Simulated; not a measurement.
All-electron atom: Ho+ in [Kr] 4d10 4f11 5s2 5p5 6s1 7s1 (not the ground configuration).

All-electron calculation, scalar-relativistic Kohn-Sham, r2SCAN, spin-polarised, spherical densities, finite nucleus; open shells are filled with parallel spins first (spin-orbit coupling, left out, can overturn this in heavy ions); meta-GGA in the generalised Kohn-Sham scheme; Fermi nuclear charge, rms radius 5.2022 fm. Program: a radial shooting solver on a logarithmic mesh with Libxc functionals.

Energy parts (eV):
total: -343274.74
kinetic: 371203.09
electron-nucleus: -840251.18
Hartree: 133128.69
exchange-correlation: -7355.33

Orbitals (lengths in bohr, moments of r in powers of bohr):
1s up: occ. 1; eigenvalue (eV) -55583.97; <r> 0.02074
1s down: occ. 1; eigenvalue (eV) -55583.84; <r> 0.02074
2s up: occ. 1; eigenvalue (eV) -9332.870; <r> 0.08807
2s down: occ. 1; eigenvalue (eV) -9332.839; <r> 0.08807
2p up: occ. 3; eigenvalue (eV) -8266.795; <r> 0.07807
2p down: occ. 3; eigenvalue (eV) -8266.704; <r> 0.07807
3s up: occ. 1; eigenvalue (eV) -2105.225; <r> 0.2296
3s down: occ. 1; eigenvalue (eV) -2103.606; <r> 0.2295
3p up: occ. 3; eigenvalue (eV) -1777.776; <r> 0.2287
3p down: occ. 3; eigenvalue (eV) -1776.135; <r> 0.2286
3d up: occ. 5; eigenvalue (eV) -1361.914; <r> 0.2079
3d down: occ. 5; eigenvalue (eV) -1360.627; <r> 0.2078
4s up: occ. 1; eigenvalue (eV) -433.9939; <r> 0.5193
4s down: occ. 1; eigenvalue (eV) -430.3949; <r> 0.5193
4p up: occ. 3; eigenvalue (eV) -325.7816; <r> 0.5504
4p down: occ. 3; eigenvalue (eV) -322.2011; <r> 0.5504
4d up: occ. 5; eigenvalue (eV) -178.9914; <r> 0.5973
4d down: occ. 5; eigenvalue (eV) -175.3658; <r> 0.5973
5s up: occ. 1; eigenvalue (eV) -68.3135; <r> 1.262
5s down: occ. 1; eigenvalue (eV) -65.2534; <r> 1.274
5p up: occ. 3; eigenvalue (eV) -42.4596; <r> 1.473
5p down: occ. 2; eigenvalue (eV) -39.9255; <r> 1.487
4f up: occ. 7; eigenvalue (eV) -19.7603; <r> 0.8156
4f down: occ. 4; eigenvalue (eV) -16.2381; <r> 0.8303
6s up: occ. 1; eigenvalue (eV) -13.2877; <r> 3.263
6s down: occ. 0; eigenvalue (eV) -10.8928; <r> 3.414
7s up: occ. 1; eigenvalue (eV) -4.7891; <r> 7.217

The highest occupied level is 7s up at -4.789 eV. The configuration is held as typed, so some empty levels lie below it. The electron density at the nucleus is 8.47e+05 e/bohr^3 (large components only). The density falls to 0.001 e/bohr^3 at r = 4.20 bohr.

Time and hardware: the run behind this needed 0.35 s of wall time on one thread (processor not recorded).
